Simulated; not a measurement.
Reaction (formal exchange of groups at a B–C bond): `CBC#CCC` + CH₄ → `BC` + `CC#CCC`

Isolated molecules relaxed with PBE0-D4/def2-TZVP; ΔE leaves out vibrations. CCSD(T)/CBS adds triple-zeta CCSD(T) − MP2 to the extrapolated MP2 energy (def2 sets, frozen cores). This one scheme is used for every species. DFT in def2-TZVPP. B3LYP here is the variant with VWN-RPA as its local correlation; programs differ in this.

```csv
level,ΔE (eV)
PBE-D4,1.04
B3LYP-D4,1.02
ωB97X-V,0.93
B3LYP,1.00
```

Q: What does CCSD(T)/CBS give? (An estimate is asked.)

A: the program gave: +0.98 eV. The listed levels differ from it by 0.06, 0.04, -0.05, 0.02 eV.

Largest T1 diagnostic among the species: 0.012.

In def2-TZVPP, CCSD(T) changes the Hartree–Fock value by +0.09 eV (the triples alone add +0.03 eV) and MP2 changes it by +0.10 eV. From PBE to PBE0 (25 % exact exchange), in def2-TZVPP and without D4, ΔE moves by −0.05 eV.

CCSD(T)/CBS has its own doubt, a few kJ/mol and more with outer-core shells, so smaller differences from it don't rank the levels.

Wall-clock times of runs on species here (5 to 15 atoms): PBE0-D4/def2-TZVPP single point (4 runs), 0.25 to 17 s each; CCSD(T)/def2-TZVPP single point (4 runs), 0.55 s to 20 min each. They ran on 2 to 4 threads of Intel Xeon Platinum 8488C or Intel Xeon at 2.5 GHz (where recorded). Some hosts were shared, and the program was a development build.
